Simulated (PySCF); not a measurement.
## How methods differ on the ionisation energy of Po⁵²⁺

Po⁵²⁺ [Ar] 3d10 4s2 4p2 [4p1/2^2, M_J = 0] → Po⁵³⁺ [Ar] 3d10 4s2 4p1 [4p1/2^1, M_J = 1/2], as a difference of total energies. Computed with PySCF 2.14 in an uncontracted even-tempered set (16 s from 8 bohr⁻², ratio 2.8; 14 p from 10 bohr⁻², ratio 2.8; 8 d from 18 bohr⁻², ratio 2.8; 4 f from 44 bohr⁻², ratio 3), with the two-component X2C-1e Hamiltonian. Correlated levels: [Ne] frozen; the 78 highest virtual spinors dropped. "Screened" scales the spin-orbit matrix elements by Boettger's factors to mimic the two-electron term; Breit and QED terms are absent.

```json
{"method": "GHF (spin-free)", "ionisation energy (eV)": "3055.1"}
{"method": "GMP2 (spin-free)", "ionisation energy (eV)": "3056.3"}
{"method": "GHF (screened spin-orbit)", "ionisation energy (eV)": "3183.5"}
{"method": "GMP2 (screened spin-orbit)", "ionisation energy (eV)": "3185.1"}
```

Breit and QED terms and the two-electron picture change are absent.

The spin-free rows relax to the high-spin LS determinant and lack the spin-orbit shift.

The labels give the starting determinants; with spin-orbit coupling the two ends relaxed to ⟨J²⟩ = 0.00, ⟨L²⟩ = 1.41, ⟨S²⟩ = 1.41 and ⟨J²⟩ = 0.75, ⟨L²⟩ = 2.09, ⟨S²⟩ = 0.84.

For comparison: 3194 ± 4 eV (theoretical estimate listed by NIST; NIST Atomic Spectra Database, ionization energies).
